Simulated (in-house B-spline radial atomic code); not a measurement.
**The actinium ion Ac⁹⁺: [Xe] 4f14 5d10 6s2**

Method: Dirac-Kohn-Sham LDA exchange-only, spherical fractional occupations, Fermi nucleus of rms radius 5.66974 fm. Calculated with a radial B-spline atomic code at the basis-set limit.

Screening seen three ways: the hydrogenic charge with the same mean radius, Z_r = [3n² - l(l+1)]/(2<r>), the one with the same energy, Z_e = n√(-2ε), and Slater's rules. Values are occupation-weighted means over j. An effective charge above Z reflects the relativistic contraction of the inner shells.

```csv
shell,electrons,ε (eV),<r> (bohr),Z_r,Z_e,Slater
1s,2,-106790,0.01434,104.57,88.59,88.70
2s,2,-19788,0.05949,100.85,76.27,84.85
2p,6,-16921,0.05489,91.10,70.53,84.85
3s,2,-5016.5,0.1548,87.23,57.60,77.75
3p,6,-4199,0.1574,79.42,52.70,77.75
3d,10,-3333.5,0.1442,72.80,46.96,67.85
4s,2,-1328.2,0.3378,71.05,39.52,61.25
4p,6,-1056.6,0.3606,63.79,35.25,61.25
4d,10,-737.22,0.3776,55.62,29.44,49.85
4f,14,-410.05,0.3789,47.51,21.96,38.45
5s,2,-370.34,0.7126,52.63,26.09,31.35
5p,6,-286.37,0.7963,45.84,22.94,31.35
5d,10,-186.85,0.9424,36.61,18.53,17.85
6s,2,-139.34,1.466,36.82,19.20,13.35
```

The least bound orbital is 6s1/2 at -139.3 eV, and it is also the most diffuse (<r> = 1.466 bohr).

Spin-orbit splittings of the orbital energies (j = l + 1/2 above j = l - 1/2 when positive): 2p 3246 eV, 3p 741.1 eV, 3d 153.1 eV, 4p 190.2 eV, 4d 35.29 eV, 4f 8.899 eV, 5p 43.47 eV, 5d 6.476 eV.

For the 1s electron the small component carries 11.8 % of the norm, the zero-frequency Breit interaction raises the level by 454.6 eV, self-energy by 306.1 eV, and vacuum polarisation lowers it by 72.78 eV.

The density falls to 0.001 bohr⁻³ at 2.656 bohr; Σ<r²> = 25.887 bohr² gives, by the non-relativistic formula and without the paramagnetism of open shells, a Langevin diamagnetic susceptibility of -20.5×10⁻⁶ cm³/mol.

Run time: the run behind this took 2.3 s (wall time) on one thread (processor not recorded).
